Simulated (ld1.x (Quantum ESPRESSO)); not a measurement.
# neptunium (Np): one change to a TM potential, before and after

ld1.x (Quantum ESPRESSO) 7.5 input, shortened:

```
&input
   title='Np', zed=93., rel=1, dft='REVPBE', iswitch=3,
   config='[Rn] 5f4 6d1 7s2 7p0'
 /
 &inputp
   pseudotype=2, tm=.true., lloc=1,
   nlcc=.false.
 /
4
7S  1  0   2.00   0.00  2.85  2.85  0.0
6D  3  2   1.00   0.00  3.40  3.40  0.0
5F  4  3   4.00   0.00  1.40  1.40  0.0
7P  2  1   0.00   0.00  4.15  4.15  0.0
 &test
   configts(1)='5f4 6d1 7s2 7p0'
 /
```

Change: core correction a·sin(br)/r model core inside 0.56 bohr.

Cutoffs: the cutoffs (Ry, on a coarse ladder) from which the occupation-weighted sum of valence levels, in a spherical-Bessel basis at the reference potential, stays within 10 and 1 mRy of its value at 400 Ry; they do not see the model core or the augmentation charge, which bear on the density cutoff. Errors are all-electron minus pseudo energies relative to the spin-unpolarised reference configuration.

Predict the effect on cutoff, ghosts and configuration errors.

The potential gets neither clearly harder nor softer (110 Ry and 140 Ry → 110 Ry and 140 Ry); of the 6 tests that both files solve, the error grows in 4 and shrinks in 0 by more than 15 % and 0.3 meV (median size 10.7 → 34.8 meV); neither file shows a bound ghost at the reference potential, the only one tested. A model core, the more so a compact one, raises the density cutoff, which this test does not measure.

```csv
quantity,base,changed
"cutoff, loose",110 Ry,110 Ry
"cutoff, tight",140 Ry,140 Ry
bound ghosts,none,none
"tests counted (converged, no solver errors)",6 of 7,6 of 7
"error for 5f4 6d1 7s1 7p0, meV [ΔE 6.74 eV]",-1.6,-15
"error for 5f4 6d1 7s0 7p0, meV [ΔE 18.85 eV]",+114,-104
"error for 5f4 6d0 7s0 7p0, meV [ΔE 37.11 eV]",+414,-359
"error for 5f4 6d1 7s1.5 7p0, meV [ΔE 2.73 eV]",-2.3,-3.4
"error for 5f4 6d0 7s2 7p1, meV [ΔE 1.54 eV]",+19,-55
"error for 5f4 6d1 7s1 7p1, meV [ΔE 3.25 eV]",+0.4,-13
s: phases at 4.48 bohr within 0.05 rad from the reference energy up to (Ry; the scan ends near 5),0.5,0.5
p: phases at 4.48 bohr within 0.05 rad from the reference energy up to (Ry; the scan ends near 5),1.0,1.0
d: phases at 4.48 bohr within 0.05 rad from the reference energy up to (Ry; the scan ends near 5),0.4,0.4
f: phases at 4.48 bohr within 0.05 rad from the reference energy up to (Ry; the scan ends near 5),n/a,n/a
```

Base: Tests not counted: 5f5 6d0 7s2 7p0 (solver errors, printed error -280 eV). Changed file: Tests not counted: 5f5 6d0 7s2 7p0 (solver errors, printed error -291 eV).

The phases are scanned on a grid, which can step over a narrow ghost, so a range of agreement may be shorter than given.

Time and hardware: of two timed runs behind this, the shorter took 2.6 s of wall time and the longer 2.8 s, on one thread (processor not recorded).
